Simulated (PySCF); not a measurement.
Geometries of 2 isomers of C3H3F3O2, from PBE0-D3(BJ)/def2-SVP geometry optimisation, gas phase (PySCF). One conformer each, no zero-point energy, no frequencies.

Problem. Which isomer lies lower at this level?
A.
```xyz
11
angstrom
C     -1.830    0.145    0.548
O     -0.470    0.528    0.387
C      0.353   -0.415   -0.037
O      0.066   -1.544   -0.303
C      1.782    0.151   -0.135
F      1.812    1.216   -0.931
F      2.209    0.518    1.071
F      2.604   -0.764   -0.616
H     -1.917   -0.654    1.298
H     -2.362    1.042    0.882
H     -2.244   -0.216   -0.404
```
B.
```xyz
11
angstrom
O     -0.352   -1.669    1.504
C     -0.150   -1.128    0.453
O      0.582   -1.667   -0.524
C     -0.709    0.221    0.069
C      0.338    1.255   -0.285
F     -0.230    2.458   -0.404
F      1.272    1.340    0.666
F      0.953    0.986   -1.433
H      0.911   -2.517   -0.192
H     -1.372    0.111   -0.802
H     -1.292    0.598    0.918
```

Solution. B. That is `O=C(O)CC(F)(F)F` (CF3CH2CO2H), 19.6 kcal/mol below the other.

| SMILES | atoms numbered as above | E (Eh) | relative (kcal/mol) | relative (kJ/mol) | dipole (D) |
| --- | --- | --- | --- | --- | --- |
| O=C(O)CC(F)(F)F | [O:1]=[C:2]([OH:3])[CH2:4][C:5]([F:6])([F:7])[F:8] | -565.14383 | 0.0 | 0.0 | 1.69 |
| COC(=O)C(F)(F)F | [CH3:1][O:2][C:3](=[O:4])[C:5]([F:6])([F:7])[F:8] | -565.11260 | 19.6 | 82.0 | 2.81 |

As drawn, the lower has an O–H bond, which the higher lacks.

Timing: of two timed runs behind this (PBE0-D3(BJ)/def2-SVP geometry optimisation; inputs of 11 atoms), the shorter took 42 s of wall time and the longer 50 s, on one thread (processor not recorded).
